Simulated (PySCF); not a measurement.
Bonds (- single, = double, # triple, : aromatic): C1-C2, C2-C3, C2-O4, O4-V5, V5=O6, V5-O7, O7-C8, C8-C9, C8-C10, V5-O11, O11-C12, C12-C13, C12-C14. C1 carries H15, H16, H17; C2 carries H18; C3 carries H19, H20, H21; C8 carries H22; C9 carries H23, H24, H25; C10 carries H26, H27, H28; C12 carries H29; C13 carries H30, H31, H32; C14 carries H33, H34, H35.

Geometry: PBE0-D3(BJ)/def2-SVP; GIAO shifts from PySCF 2.14.0 with density-fitted response routines, gas phase, non-relativistic, averaged over equivalent atoms.

At wB97X-D/pcSseg-1 (371 basis functions):
```json
{"atoms": "C2/C8/C12", "δ (ppm)": "79.0"}
{"atoms": "C1/C3/C9/C10/C13/C14", "δ (ppm)": "27.0"}
{"atoms": "O6", "δ (ppm)": "1185.1"}
{"atoms": "O4/O7/O11", "δ (ppm)": "434.9"}
{"atoms": "H18/H22/H29", "δ (ppm)": "4.35"}
{"atoms": "H15/H16/H17/H19/H20/H21/H23/H24/H25/H26/H27/H28/H30/H31/H32/H33/H34/H35", "δ (ppm)": "1.47"}
```

References, each an isolated molecule treated in the same way: ¹³C (184.54 ppm) and ¹H (31.38 ppm) against TMS; ¹⁷O (333.19 ppm) vs H2O.

Task: Predict the values at PBE0/pcSseg-1 on the same geometry.

Result: 
```json
{"atoms": "C2/C8/C12", "δ at PBE0/pcSseg-1": "81.0", "change": "+2.0"}
{"atoms": "C1/C3/C9/C10/C13/C14", "δ at PBE0/pcSseg-1": "26.8", "change": "-0.2"}
{"atoms": "O6", "δ at PBE0/pcSseg-1": "1170.6", "change": "-14.5"}
{"atoms": "O4/O7/O11", "δ at PBE0/pcSseg-1": "447.6", "change": "+12.7"}
{"atoms": "H18/H22/H29", "δ at PBE0/pcSseg-1": "4.45", "change": "+0.10"}
{"atoms": "H15/H16/H17/H19/H20/H21/H23/H24/H25/H26/H27/H28/H30/H31/H32/H33/H34/H35", "δ at PBE0/pcSseg-1": "1.47", "change": "+0.00"}
```

δ = σ(ref) − σ, references computed at the same level: TMS for ¹³C (184.41 ppm), ¹H (31.27 ppm); H2O for ¹⁷O (334.56 ppm).

The largest change is at O6 (oxygen bonded to V). Cost: 371 basis functions.

Unscaled 17O shifts of doubly bonded oxygen tend to come out too high, by tens of ppm or more. Experimental scales use liquid or dissolved standards, which lie at an offset from isolated H2O (liquid H2O: subtract about 36 ppm).

Wall time of the runs with 35 atoms in the input: PBE0/pcSseg-1 NMR shielding, 1.7 min; wB97X-D/pcSseg-1 NMR shielding, 2.2 min. They ran on 2 threads of AMD EPYC 9R14. The times give a sense of scale, and aren't a controlled comparison. The hosts were shared with other jobs, which can slow a run.
